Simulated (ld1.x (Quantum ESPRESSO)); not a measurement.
## actinium (Ac): what ld1.x (Quantum ESPRESSO) 7.5 does with a changed input

Command:

```bash
ld1.x < Ac.in > Ac.out
```

Input:

```
&input
   title='Ac', zed=89., rel=1, dft='PBE', iswitch=3,
   config='[Rn] 5f-2 6d1 7s2 7p0',
   nld=4, rlderiv=4.50, eminld=-5.0, emaxld=5.0, deld=0.02
 /
 &inputp
   pseudotype=4, lpaw=.true., tm=.true., lloc=-2, rcloc=2.35,
   nlcc=.true., new_core_ps=.true.,
   which_augfun='BESSEL', rmatch_augfun=1.80,
   file_pseudopw='Ac.UPF', file_wfcaegen='ae.wfc', file_wfcncgen='nc.wfc', file_beta='beta', file_chi='chi', file_wfcusgen='us.wfc'
 /
8
6S  1  0   2.00   0.00  2.10  2.40  0.0
7S  2  0   2.00   0.00  2.10  2.40  0.0
6P  2  1   6.00   0.00  3.50  3.85  0.0
7P  3  1   0.00   0.00  3.50  3.85  0.0
6D  3  2   1.00   0.00  3.30  4.15  0.0
6D  3  2   0.00   1.55  3.30  4.15  0.0
5F  4  3  -2.00   0.40  3.05  3.90  0.0
5F  4  3  -2.00   2.05  3.05  3.90  0.0
 &test
   configts(1)='6s2 6p6 6d1 7s2 7p0'
 /
```

This is an input that runs to its end, with one change: pseudotype changed from 3 to 4. The unchanged file is no sound one. The ghost test of this file was not conclusive. Its overlap operator is not positive definite in a basis up to 400 Ry (lowest eigenvalue p -0.16), so the file is unfit for use: the generalised eigenproblem breaks down once the basis is large enough, and its test numbers describe a broken file.

Question: How does the run end?

Answer: The program refuses the input: "ld1_readin: specify correct pseudotype".

```
Program LD1 v.7.5

 %%%%%%%%%%%%%%%%%%%%%%%%%%%%%%%%%%%%%%%%%%%%%%%%%%%%%%%%%%%%%%%%%%%%%%%%%%%%%%
     Error in routine ld1_readin (1):
     specify correct pseudotype
 %%%%%%%%%%%%%%%%%%%%%%%%%%%%%%%%%%%%%%%%%%%%%%%%%%%%%%%%%%%%%%%%%%%%%%%%%%%%%%

     stopping ...
```
